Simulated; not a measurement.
The numbers below are computed, except where a source is named.
The radium ion Ra2+, configuration [Rn] (the NIST ground configuration).

Code: a radial shooting solver on a logarithmic mesh with Libxc functionals. Model: Dirac Kohn-Sham, LDA (Slater exchange, Perdew-Zunger correlation), spin-unpolarised, spherical densities, finite nucleus; Fermi nuclear charge, rms radius 5.7211 fm.

Energy parts (eV):
total: -680973.27
kinetic: 814552.28
electron-nucleus: -1739930.77
Hartree: 256059.41
exchange-correlation: -11654.20

Orbitals (lengths in bohr, moments of r in powers of bohr):
| orbital | occ. | eigenvalue (eV) | <r^4> | <r> | small-component weight |
|---|---|---|---|---|---|
| 1s1/2 | 2 | -103834.6 | 2.483e-07 | 0.01458 | 1.15e-01 |
| 2s1/2 | 2 | -19076.52 | 0.00003444 | 0.06050 | 2.68e-02 |
| 2p1/2 | 2 | -18387.94 | 0.00001990 | 0.04923 | 2.70e-02 |
| 2p3/2 | 4 | -15316.18 | 0.00003511 | 0.05891 | 2.32e-02 |
| 3s1/2 | 2 | -4740.195 | 0.001230 | 0.1573 | 9.13e-03 |
| 3p1/2 | 2 | -4423.540 | 0.001050 | 0.1481 | 9.10e-03 |
| 3p3/2 | 4 | -3724.479 | 0.001590 | 0.1656 | 7.99e-03 |
| 3d3/2 | 4 | -3207.324 | 0.001019 | 0.1432 | 7.88e-03 |
| 3d5/2 | 6 | -3062.213 | 0.001151 | 0.1484 | 7.60e-03 |
| 4s1/2 | 2 | -1171.097 | 0.02572 | 0.3440 | 3.25e-03 |
| 4p1/2 | 2 | -1029.872 | 0.02647 | 0.3431 | 3.16e-03 |
| 4p3/2 | 4 | -851.6433 | 0.03897 | 0.3789 | 2.73e-03 |
| 4d3/2 | 4 | -622.3050 | 0.04227 | 0.3780 | 2.52e-03 |
| 4d5/2 | 6 | -589.1831 | 0.04718 | 0.3891 | 2.41e-03 |
| 4f5/2 | 6 | -288.6464 | 0.05620 | 0.3851 | 2.07e-03 |
| 4f7/2 | 8 | -280.4101 | 0.05939 | 0.3907 | 2.03e-03 |
| 5s1/2 | 2 | -253.6356 | 0.5082 | 0.7321 | 9.89e-04 |
| 5p1/2 | 2 | -200.8606 | 0.6321 | 0.7674 | 8.99e-04 |
| 5p3/2 | 4 | -161.4740 | 0.9502 | 0.8494 | 7.56e-04 |
| 5d3/2 | 4 | -84.6514 | 1.846 | 0.9791 | 5.69e-04 |
| 5d5/2 | 6 | -79.0675 | 2.100 | 1.010 | 5.37e-04 |
| 5f5/2 | 0 | -8.5163 | 102.1 | 2.258 | 1.34e-04 |
| 5f7/2 | 0 | -8.2290 | 117.0 | 2.339 | 1.25e-04 |
| 6s1/2 | 2 | -47.2472 | 14.06 | 1.670 | 2.20e-04 |
| 6p1/2 | 2 | -33.1443 | 24.18 | 1.894 | 1.70e-04 |
| 6p3/2 | 4 | -27.2892 | 38.70 | 2.132 | 1.34e-04 |
| 6d3/2 | 0 | -12.0468 | 187.6 | 3.099 | 6.11e-05 |
| 6d5/2 | 0 | -11.6005 | 211.3 | 3.197 | 5.76e-05 |
| 7s1/2 | 0 | -12.6390 | 396.0 | 3.878 | 4.58e-05 |
| 7p1/2 | 0 | -9.3082 | 781.5 | 4.571 | 3.45e-05 |
| 7p3/2 | 0 | -8.2587 | 1149 | 5.038 | 2.95e-05 |

The highest occupied level is 6p3/2 at -27.289 eV. The electron density at the nucleus is 4.415e+06 e/bohr^3.

Timing: the calculation behind this took 0.29 s of wall time on one thread (processor not recorded).
